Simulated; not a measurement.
Tm(fmdH)3 (C3H9N6Tm). The state is a triplet with charge 0. Geometry PBE0-D4/def2-SVP, basis def2-TZVP.

```xyz
19

Tm    0.0208    0.0096   -0.0028
N    -1.0570   -1.7687    1.0419
C    -2.0952   -1.6783    0.2325
N    -2.0676   -0.7442   -0.6992
H    -1.1204   -2.4905    1.7477
H    -2.9616   -2.3635    0.3321
H    -2.8782   -0.7115   -1.3033
N     2.2616   -0.4885    0.3753
C     2.4137   -0.9540   -0.8508
N     1.3685   -0.9199   -1.6553
H     3.0861   -0.5362    0.9595
H     3.3871   -1.3614   -1.1924
H     1.5248   -1.2916   -2.5830
N    -0.3934    1.6942    1.5462
C    -0.3233    2.6302    0.6190
N    -0.0546    2.2522   -0.6171
H    -0.6100    2.0235    2.4779
H    -0.4868    3.6983    0.8690
H    -0.0147    3.0000   -1.2972
```

| run | HOMO (eV) | LUMO (eV) |
| --- | --- | --- |
| A | -5.14 | -3.54 |
| B | -6.17 | -1.15 |
| C | -8.98 | 2.15 |
| D | -4.77 | -4.54 |

In the def2 sets Tm takes a core potential; there is no spin–orbit coupling. With an open 4f shell the SCF may have ended on a state above the lowest.

HOMO and LUMO are taken over both spins.

Q: The runs used HF, PBE, PBE0, r2SCAN. Estimate which is which.

A: A r2SCAN (0 % exact exchange); B PBE0 (25 % exact exchange); C HF (100 % exact exchange); D PBE (0 % exact exchange). Exact exchange lowers occupied and raises empty levels; among semilocal functionals meta-GGAs tend to open the gap a little, and such runs are hard to tell apart. The gap grows from 0.23 eV (PBE) to 11.13 eV (HF).

Time and hardware: 4 timed runs behind this (inputs of 19 atoms) took 2.8 to 9.3 min of wall time each, on 4 threads of Intel Xeon at 2.7 GHz. Of these: PBE0-D4/def2-TZVP single point, 5.4 min. Launch command: `dft run in.yaml --threads 4 --pin off --events-out ev --progress --plain --max-ram 6963MiB`. The hosts were shared, and the program was a development build.
